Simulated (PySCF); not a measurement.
Isomers of C9H13F, mass 140.100 u with the commonest isotopes. Level of theory: PBE0/pcSseg-1 in PySCF (dipole) on a GFN2-xTB geometry, gas phase. One conformer each, none proved a minimum here; rigid rotors.

Question: Order these by dipole moment, largest first.
A. `[CH2:1]=[CH:2][CH2:3][C@@H:4]1[CH2:5][C@@H:6]1/[CH:7]=[CH:8]\[CH2:9][F:10]` with C1–C2–C3–C4 -122°, C2–C3–C4–C5 -88°, C5–C6–C7–C8 159°, C7–C8–C9–F10 -177°
B. `[CH3:1][CH2:2][C@@H:3]1[CH2:4][C@@H:5]2[CH:6]=[CH:7][C@@:8]1([F:9])[CH2:10]2` with C1–C2–C3–C4 -70°
C. `[CH2:1]=[CH:2][CH2:3][C:4]1=[C:5]([F:6])[C@@H:7]1[CH2:8][CH2:9][CH3:10]` with C1–C2–C3–C4 112°, C2–C3–C4–C5 68°, C5–C7–C8–C9 -146°, C7–C8–C9–C10 -178°
D. `[CH3:1][CH:2]([CH3:3])[C:4]1=[CH:5][CH:6]=[CH:7][C@:8]1([CH3:9])[F:10]` with C1–C2–C4–C5 93°

Answer: A (2.18 D), B (1.91 D), D (1.67 D), C (1.43 D).

Question: Order these by rotational constant C, largest first.
A. `[CH3:1][CH:2]([CH3:3])[C:4]1=[CH:5][CH:6]=[CH:7][C@:8]1([CH3:9])[F:10]` with C1–C2–C4–C5 93°
B. `[CH2:1]=[CH:2][C:3]1=[CH:4][C@@H:5]([F:6])[C@H:7]([CH2:8][CH3:9])[CH2:10]1` with C1–C2–C3–C4 176°, C5–C7–C8–C9 67°, C3–C4–C5–F6 -132°, C4–C5–C7–C8 141°, C5–C7–C10–C3 -17°, C2–C3–C10–C7 -170°
C. `[CH3:1][CH2:2][C@@H:3]1[CH2:4][C@@H:5]2[CH:6]=[CH:7][C@@:8]1([F:9])[CH2:10]2` with C1–C2–C3–C4 -70°
D. `[CH2:1]=[CH:2][CH2:3][C@@H:4]1[CH2:5][C@@H:6]1/[CH:7]=[CH:8]\[CH2:9][F:10]` with C1–C2–C3–C4 -122°, C2–C3–C4–C5 -88°, C5–C6–C7–C8 159°, C7–C8–C9–F10 -177°
E. `[CH2:1]=[CH:2][CH2:3][C:4]1=[C:5]([F:6])[C@@H:7]1[CH2:8][CH2:9][CH3:10]` with C1–C2–C3–C4 112°, C2–C3–C4–C5 68°, C5–C7–C8–C9 -146°, C7–C8–C9–C10 -178°

Answer: C (1014 MHz), A (937.4 MHz), B (629.7 MHz), E (602.9 MHz), D (435.1 MHz).

Question: Order these by rotational constant A, smallest first.
A. `[CH2:1]=[CH:2][C:3]1=[CH:4][C@@H:5]([F:6])[C@H:7]([CH2:8][CH3:9])[CH2:10]1` with C1–C2–C3–C4 176°, C5–C7–C8–C9 67°, C3–C4–C5–F6 -132°, C4–C5–C7–C8 141°, C5–C7–C10–C3 -17°, C2–C3–C10–C7 -170°
B. `[CH3:1][CH:2]([CH3:3])[C:4]1=[CH:5][CH:6]=[CH:7][C@:8]1([CH3:9])[F:10]` with C1–C2–C4–C5 93°
C. `[CH3:1][CH2:2][C@@H:3]1[CH2:4][C@@H:5]2[CH:6]=[CH:7][C@@:8]1([F:9])[CH2:10]2` with C1–C2–C3–C4 -70°
D. `[CH2:1]=[CH:2][CH2:3][C:4]1=[C:5]([F:6])[C@@H:7]1[CH2:8][CH2:9][CH3:10]` with C1–C2–C3–C4 112°, C2–C3–C4–C5 68°, C5–C7–C8–C9 -146°, C7–C8–C9–C10 -178°
E. `[CH2:1]=[CH:2][CH2:3][C@@H:4]1[CH2:5][C@@H:6]1/[CH:7]=[CH:8]\[CH2:9][F:10]` with C1–C2–C3–C4 -122°, C2–C3–C4–C5 -88°, C5–C6–C7–C8 159°, C7–C8–C9–F10 -177°

Answer: D (1239 MHz), B (1912 MHz), C (1988 MHz), A (2527 MHz), E (3123 MHz).

```csv
SMILES,point group,Ia (u·Å²),Ib (u·Å²),Ic (u·Å²),κ,μa (D),μb (D),μc (D)
CC[C@@H]1C[C@@H]2C=C[C@@]1(F)C2,C1,254.27,408.14,498.56,-0.54,0.21,1.90,0.02
C=CCC1=C(F)[C@@H]1CCC,C1,407.73,537.64,838.26,0.06,0.46,1.22,0.59
C=CC[C@@H]1C[C@@H]1/C=C\CF,C1,161.85,1083.80,1161.51,-0.98,1.92,0.92,0.48
C=CC1=C[C@@H](F)[C@H](CC)C1,C1,199.97,639.98,802.61,-0.83,1.00,1.53,0.75
CC(C)C1=CC=C[C@]1(C)F,C1,264.34,452.28,539.11,-0.63,0.32,1.08,1.23
```

Cost: 5 timed runs behind this (PBE0/pcSseg-1 NMR shielding; inputs of 23 atoms) needed 51 s to 2 min of wall time each (median 99 s), on one thread of Arm Neoverse N1 or Arm Neoverse V2. The hosts were shared with other jobs.
